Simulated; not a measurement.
Input (CCSD(T)/aug-cc-pVDZ):

Input:
```yaml
crystal:
  periodic: [false, false, false]
  atoms:
    - {symbol: C, position_ang: [3.01284702, 0.40168678, 0.10285175]}
    - {symbol: C, position_ang: [1.61985373, -0.05815493, 0.52044288]}
    - {symbol: C, position_ang: [0.64394957, -0.14381939, -0.67490979]}
    - {symbol: C, position_ang: [-0.71958633, -0.60064488, -0.30084377]}
    - {symbol: C, position_ang: [-1.71224266, 0.30931990, 0.32100608]}
    - {symbol: O, position_ang: [-3.06395417, -0.05174311, 0.03088677]}
    - {symbol: H, position_ang: [3.45170933, -0.28594996, -0.62401991]}
    - {symbol: H, position_ang: [3.68684095, 0.45613397, 0.95959547]}
    - {symbol: H, position_ang: [2.97809240, 1.39170371, -0.35805076]}
    - {symbol: H, position_ang: [1.21016423, 0.62794243, 1.26698963]}
    - {symbol: H, position_ang: [1.67768325, -1.03852123, 1.00131443]}
    - {symbol: H, position_ang: [1.07508579, -0.81873925, -1.42071422]}
    - {symbol: H, position_ang: [0.58986119, 0.84845293, -1.13888260]}
    - {symbol: H, position_ang: [-0.93535297, -1.66335778, -0.26011572]}
    - {symbol: H, position_ang: [-1.50976179, 1.34750783, 0.01957351]}
    - {symbol: H, position_ang: [-1.65182883, 0.28530604, 1.41745242]}
    - {symbol: H, position_ang: [-3.12978802, -0.18685879, -0.92151944]}
basis:
  gaussian:
    orbitals: aug-cc-pVDZ
magnetization: {spin_polarized: true, initial_magnetization: 1}
correlation: {method: ccsd_t, electrons: outside_noble_gas}
output: {forces: true}
```

Output:

```
Functional definition: HF
integrals: 2.72 GiB planned
2332 factors; integrals over basis functions are off by at most 7.3e-4 eV
1.14 GiB of device memory are held for the factors and their scratch space
mean field: 1.54 GiB planned
mean field evaluation 1: about -7356.9735 eV, gradient 3.3e1 eV
mean field evaluation 2: about -7356.9738 eV, gradient 3.3e1 eV
mean field evaluation 4: about -7363.0559 eV, gradient 4.0e0 eV
mean field evaluation 8: about -7363.2041 eV, gradient 2.2e-1 eV
mean field evaluation 16: about -7363.1842 eV, gradient 1.3e0 eV
mean field -7363.20505117 eV, -270.5927946708 hartree, gradient 3.0e-6 eV, S^2 0.763786; 0 other end points of the search recorded, 0 dependent functions left out
6 core orbitals not correlated
reference -7363.20505117 eV, -270.5927946708 hartree; 19, 18 occupied and 212, 213 virtual orbitals, 2332 factors
densities: 26.07 GiB planned
second order -25.00311545 eV of doubles, -0.00000000 eV of singles
coupled cluster: 18.01 GiB planned
cycle   1  -26.21838296 eV  change    -1.2e0 eV  update   1.1e-1
cycle   2  -26.87236971 eV  change   -6.5e-1 eV  update   3.2e-2
cycle   3  -27.02196152 eV  change   -1.5e-1 eV  update   1.7e-2
cycle   4  -27.02431730 eV  change   -2.4e-3 eV  update   5.4e-3
cycle   5  -27.02255840 eV  change    1.8e-3 eV  update   2.7e-3
cycle   6  -27.02293184 eV  change   -3.7e-4 eV  update   1.1e-3
cycle   7  -27.02277046 eV  change    1.6e-4 eV  update   4.9e-4
cycle   8  -27.02274679 eV  change    2.4e-5 eV  update   2.1e-4
cycle   9  -27.02277543 eV  change   -2.9e-5 eV  update   1.1e-4
cycle  10  -27.02273108 eV  change    4.4e-5 eV  update   5.5e-5
cycle  11  -27.02273277 eV  change   -1.7e-6 eV  update   2.6e-5
cycle  12  -27.02275156 eV  change   -1.9e-5 eV  update   1.2e-5
cycle  13  -27.02276030 eV  change   -8.7e-6 eV  update   5.2e-6
cycle  14  -27.02276541 eV  change   -5.1e-6 eV  update   2.4e-6
perturbative correction -0.87647341 eV, -0.0322098035 hartree
the calculation of the forces begins
1.14 GiB of device memory are held for the factors and their scratch space
Total energy: -7391.10428999 eV, -271.6180727867 hartree
Atom 0 at     3.012847     0.401687     0.102852 Å, force    -0.067836    -0.015502    -0.000457 eV/Å
Atom 1 at     1.619854    -0.058155     0.520443 Å, force    -0.066593    -0.004291    -0.112423 eV/Å
Atom 2 at     0.643950    -0.143819    -0.674910 Å, force     0.285614     0.096996     0.059702 eV/Å
Atom 3 at    -0.719586    -0.600645    -0.300844 Å, force    -0.071294    -0.161506    -0.158526 eV/Å
Atom 4 at    -1.712243     0.309320     0.321006 Å, force    -0.062409     0.182292     0.100498 eV/Å
Atom 5 at    -3.063954    -0.051743     0.030887 Å, force    -0.454833    -0.107436     0.115525 eV/Å
Atom 6 at     3.451709    -0.285950    -0.624020 Å, force     0.182474    -0.316956    -0.318744 eV/Å
Atom 7 at     3.686841     0.456134     0.959595 Å, force     0.290999     0.021512     0.381287 eV/Å
Atom 8 at     2.978092     1.391704    -0.358051 Å, force    -0.030235     0.442501    -0.199653 eV/Å
Atom 9 at     1.210164     0.627942     1.266990 Å, force    -0.193530     0.320762     0.330506 eV/Å
Atom 10 at     1.677683    -1.038521     1.001314 Å, force     0.025952    -0.446002     0.203903 eV/Å
Atom 11 at     1.075086    -0.818739    -1.420714 Å, force     0.181679    -0.303715    -0.319396 eV/Å
Atom 12 at     0.589861     0.848453    -1.138883 Å, force    -0.034019     0.433425    -0.199052 eV/Å
Atom 13 at    -0.935353    -1.663358    -0.260116 Å, force    -0.093417    -0.506779     0.029435 eV/Å
Atom 14 at    -1.509762     1.347508     0.019574 Å, force     0.075626     0.392108    -0.138367 eV/Å
Atom 15 at    -1.651829     0.285306     1.417452 Å, force     0.019531    -0.017906     0.421356 eV/Å
Atom 16 at    -3.129788    -0.186859    -0.921519 Å, force     0.012291    -0.009502    -0.195593 eV/Å
Dipole moment:     0.367019     0.027648    -0.167560 e Å
```
